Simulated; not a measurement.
Results of a calculation; reference values are marked as such.
Level of theory: scalar-relativistic Kohn-Sham, exchange-only LDA, spin-polarised, spherical densities, finite nucleus; open shells are filled with parallel spins first (spin-orbit coupling, left out, can overturn this in heavy ions); Fermi nuclear charge, rms radius of each element as measured or else 0.836 A^(1/3) + 0.57 fm (a radial shooting solver on a logarithmic mesh with Libxc functionals). Response by self-consistent Sternheimer equations with the Hartree and adiabatic exchange-only LDA kernel, the relativistic mass of each level held fixed and spin-orbit coupling left out. For heavy and open-shell atoms this level of theory can miss by tens of per cent. Rank Xe+, Ag, Am+, I3+, K2+, Al, Np2+, Li (NIST ground configurations) by static dipole polarisability, largest first.

Answer. Li 152.4, Al 81.14, Am+ 60.78, Ag 51.30, Np2+ 22.29, Xe+ 18.92, I3+ 10.04, K2+ 4.079 bohr^3.

Timing: 8 timed runs behind this took 0.1 to 4 s of wall time each (median 1.2 s), on one thread (processor not recorded).
